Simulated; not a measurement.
Values are calculated unless marked as measured or tabulated.
Species: Sb2+. Configuration: [Kr] 4d9.5 5s2 5p1 4f0.5 (fractional occupations, a model configuration).

Code: a radial shooting solver on a logarithmic mesh with Libxc functionals. Model: Dirac Kohn-Sham, HCTH/407, spin-unpolarised, spherical densities, point nucleus; open shells fill j = l - 1/2 first.

Energy parts (eV):
part                       energy
total                 -176487.793
kinetic                186225.542
electron-nucleus      -427344.723
Hartree                 69367.564
exchange-correlation    -4736.175

Orbitals (lengths in bohr, moments of r in powers of bohr; r(max) is where P^2 peaks):
| orbital | occ. | eigenvalue (eV) | r(max) | <r^2> | <r^4> | small-component weight |
|---|---|---|---|---|---|---|
| 1s1/2 | 2 | -30302.02 | 0.01835 | 0.001095 | 3.130e-06 | 3.51e-02 |
| 2s1/2 | 2 | -4638.103 | 0.1038 | 0.01767 | 0.0005387 | 7.47e-03 |
| 2p1/2 | 2 | -4343.123 | 0.07982 | 0.01310 | 0.0003458 | 7.49e-03 |
| 2p3/2 | 4 | -4091.303 | 0.08443 | 0.01440 | 0.0004091 | 7.14e-03 |
| 3s1/2 | 2 | -931.2986 | 0.3000 | 0.1246 | 0.02371 | 2.18e-03 |
| 3p1/2 | 2 | -810.4458 | 0.2863 | 0.1194 | 0.02282 | 2.13e-03 |
| 3p3/2 | 4 | -763.8515 | 0.2967 | 0.1277 | 0.02602 | 2.03e-03 |
| 3d3/2 | 4 | -550.1999 | 0.2421 | 0.1087 | 0.02177 | 1.91e-03 |
| 3d5/2 | 6 | -540.4844 | 0.2450 | 0.1111 | 0.02268 | 1.89e-03 |
| 4s1/2 | 2 | -174.4264 | 0.7219 | 0.7017 | 0.7281 | 6.03e-04 |
| 4p1/2 | 2 | -133.3170 | 0.7442 | 0.7809 | 0.9340 | 5.44e-04 |
| 4p3/2 | 4 | -124.6144 | 0.7683 | 0.8351 | 1.069 | 5.14e-04 |
| 4d3/2 | 4 | -59.1393 | 0.8347 | 1.169 | 2.373 | 3.77e-04 |
| 4d5/2 | 5.5 | -57.8396 | 0.8435 | 1.197 | 2.490 | 3.69e-04 |
| 5s1/2 | 2 | -32.5649 | 1.803 | 4.607 | 31.60 | 1.09e-04 |
| 5p1/2 | 1 | -23.3063 | 2.044 | 6.235 | 59.68 | 8.10e-05 |
| 5p3/2 | 0 | -22.3176 | 2.114 | 6.670 | 68.15 | 7.61e-05 |
| 6s1/2 | 0 | -11.4836 | 4.355 | 24.01 | 807.6 | 2.65e-05 |
| 5d3/2 | 0 | -11.2516 | 3.141 | 15.26 | 365.6 | 3.44e-05 |
| 5d5/2 | 0 | -11.1696 | 3.178 | 15.51 | 376.8 | 3.40e-05 |
| 4f5/2 | 0.5 | -6.1490 | 4.497 | 31.13 | 1614 | 1.52e-05 |
| 4f7/2 | 0 | -6.1465 | 4.501 | 31.19 | 1619 | 1.51e-05 |

The highest occupied level is 4f5/2 at -6.149 eV. The configuration is held as typed, so some empty levels lie below it. The density falls to 0.001 e/bohr^3 at r = 4.03 bohr.

Timing: the run behind this took 0.18 s of wall time on one thread (processor not recorded).
